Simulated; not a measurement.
Consider the formal hydrolysis of the Si–O bond: `CCO[Si](O)(O)O` + H₂O → `O[Si](O)(O)O` + `CCO`.

Calculated with an electronic-structure code (gas phase, PBE0-D4/def2-TZVP geometries, no zero-point term in ΔE). CBS: MP2 limit from def2 TZ/QZ plus the TZ coupled-cluster correction, frozen cores. This one scheme is used for every species. DFT in def2-TZVPP. Each species was taken in one conformer, which may not be the lowest.

```csv
level,ΔE (kJ/mol)
PBE0-D4,0.9
B2PLYP,-2.0
PBE,-5.9
r2SCAN,-2.3
SCS-MP2/def2-TZVPP,1.7
HF/def2-QZVPP,-4.1
SCS-MP2/def2-QZVPP,2.9
CCSD/CBS(def2),3.4
```

(1) What does CCSD(T)/CBS give? (An estimate is asked.)

Largest T1 diagnostic among the species: 0.011.

Results:

(1) The program gave: +4.6 kJ/mol. The listed levels differ from it by -3.7, -6.6, -10.5, -6.9, -2.9, -8.7, -1.7, -1.2 kJ/mol.

In def2-TZVPP, CCSD(T) changes the Hartree–Fock value by +7.5 kJ/mol (the triples alone add +1.2 kJ/mol) and MP2 changes it by +8.2 kJ/mol. The D4 term adds +9.6 kJ/mol with B3LYP and +5.8 kJ/mol with PBE0; it sums over pairs of atoms, weighted by their polarisabilities, and B3LYP, whose exchange is more repulsive, gets the larger term.

B3LYP here is the variant with VWN-RPA as its local correlation; programs differ in this.

CCSD(T)/CBS has its own doubt, a few kJ/mol and more with outer-core shells, so smaller differences from it don't rank the levels.

Wall times of runs on species here (3 to 15 atoms): PBE0-D4/def2-TZVPP single point (4 runs), 0.2 to 5 s each on 2 threads, plus one NVIDIA H100 GPU for one of the runs; PBE0-D4/def2-TZVP vibrational analysis (3 runs), 0.8 s to 4.1 min each on 2 threads. The processor was AMD EPYC 7R13 (where recorded). Some hosts and some GPUs were shared, so the times are rough. The program was a development build.
